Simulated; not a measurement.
Reactions of CH$_{7}$BSi (`CB[SiH3]`).

Computed with an electronic-structure code on PBE0-D4/def2-TZVP structures; ΔE is electronic, products minus reactants. CCSD(T)/CBS is the MP2 limit (def2-TZVPP, def2-QZVPP) plus CCSD(T) − MP2 in def2-TZVPP, frozen cores. This one scheme is used for every species. One conformer a species, not always the lowest.

Task: Order these by ΔE at CCSD(T)/CBS, lowest first. (Estimate.)
A. `CB[SiH3]` + `OCO` → `OCOB[SiH3]` + CH₄
B. `CB[SiH3]` → `BC` + `[SiH2]`
C. `CB[SiH3]` + `[SH][AlH][SH]` → `[SiH3][S][AlH][SH]` + `BC`
D. `CB[SiH3]` + `NB(N)O` → `NB(N)O[SiH3]` + `BC`

Result: A (-1.41 eV), D (-1.17 eV), C (-0.83 eV), B (+2.26 eV).

Largest T1 diagnostic: 0.014, for `OCOB[SiH3]`.

Wall times of runs on species here: PBE0-D4/def2-TZVP vibrational analysis (9 runs), 0.9 s to 3.4 min each. They ran on 2 to 4 threads of Arm Neoverse V1 or Arm Neoverse V2 (where recorded). Some shared hosts; development build.
